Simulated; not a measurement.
A set of 12 reactions (carbene extrusion), with CCSD(T)/CBS values in kJ/mol:

| reaction | ΔE |
| --- | --- |
| `CSBCl` → `[CH2]` (triplet) + `SBCl` | 428.8 |
| `C[O][Al]([F])[O][SiH3]` → `[CH2]` (triplet) + `[OH][Al]([F])[O][SiH3]` | 372.8 |
| `CSC(O)=S` → `[CH2]` (triplet) + `OC(=S)S` | 428.5 |
| `OC[SiH]1[SiH2][SiH2]1` → `[CH2]` (triplet) + `O[SiH]1[SiH2][SiH2]1` | 291.6 |
| `OCF` → `[CH2]` (triplet) + `OF` | 760.9 |
| `CC(C)F` → `CCF` + `[CH2]` (triplet) | 454.3 |
| `B[SiH2]CN` → `B[SiH2]N` + `[CH2]` (triplet) | 336.1 |
| `F[CH2][AlH][O][SiH3]` → `[AlH2][O][SiH3]` + `[CH]F` | 377.5 |
| `BC(F)C[SiH3]` → `BC(F)[SiH3]` + `[CH2]` (triplet) | 441.9 |
| `C[SiH2]SS` → `[CH2]` (triplet) + `[SiH3]SS` | 484.5 |
| `C[SiH](O)F` → `[CH2]` (triplet) + `O[SiH2]F` | 488.2 |
| `C[O][Mg][F]` → `[CH2]` (triplet) + `[OH][Mg][F]` | 375.8 |

Gas-phase electronic energies from the program, PBE0-D4/def2-TZVP geometries. CCSD(T)/CBS is the MP2 limit (def2-TZVPP, def2-QZVPP) plus CCSD(T) − MP2 in def2-TZVPP, frozen cores. This one scheme is used for every species. DFT in def2-TZVPP. Triplets are unrestricted, without spin–orbit coupling. For Mg outer-core shells are correlated without core-valence functions, which leaves a few kJ/mol of doubt a bond. Each species was taken in one conformer, which may not be the lowest.

**Question.** Give the mean, mean absolute and largest difference (level minus CCSD(T)/CBS, kJ/mol) for: PBE-D4, ωB97X-V, ωB97M-V, B2PLYP, PBE, PBE0, HF/def2-TZVPP, SCS-MP2/def2-TZVPP, CCSD/def2-TZVPP, CCSD(T)/def2-TZVPP, HF/def2-QZVPP, MP2/def2-QZVPP, SCS-MP2/def2-QZVPP, HF/CBS(def2). (An estimate is asked.)

**Answer.** The program gave:
```csv
level,mean,mean absolute,largest
PBE-D4,7.7,10.8,19.4
ωB97X-V,10.7,10.7,17.4
ωB97M-V,2.6,3.0,6.0
B2PLYP,-8.7,8.7,-12.8
PBE,1.8,7.0,-19.0
PBE0,-4.2,7.3,18.9
HF/def2-TZVPP,-136.3,136.3,-157.9
SCS-MP2/def2-TZVPP,1.5,2.2,7.5
CCSD/def2-TZVPP,-21.5,21.5,-28.3
CCSD(T)/def2-TZVPP,-11.3,11.3,-14.6
HF/def2-QZVPP,-136.1,136.1,-157.2
MP2/def2-QZVPP,9.4,9.4,23.1
SCS-MP2/def2-QZVPP,9.3,9.3,18.0
HF/CBS(def2),-136.1,136.1,-157.1
```

The largest T1 diagnostic in the set is 0.018, for `[CH]F` (customary mark 0.02).

CCSD(T)/CBS is a level of theory with its own doubt, and the functionals carry their triple-zeta basis error, so these figures describe this set and don't rank the functionals.

Wall-clock times of runs on species here (3 to 13 atoms): PBE-D4/def2-TZVPP single point (26 runs), 0.35 to 4.8 s each on 2 to 4 threads, plus one NVIDIA H100 GPU for one of the runs; wB97X-V/def2-TZVPP single point (26 runs), 0.81 to 15 s each on 2 to 4 threads, plus one NVIDIA H100 GPU for one of the runs; MP2/def2-QZVPP single point (21 runs), 3.4 to 53 s each on 2 to 4 threads, plus one NVIDIA H100 GPU for one of the runs; PBE0-D4/def2-TZVP vibrational analysis (23 runs), 1.9 s to 5.4 min each on 2 to 4 threads. They ran on various AMD EPYC, Arm Neoverse and Intel Xeon processors (where recorded). Some hosts and some GPUs were shared with other jobs. The program was a development build.
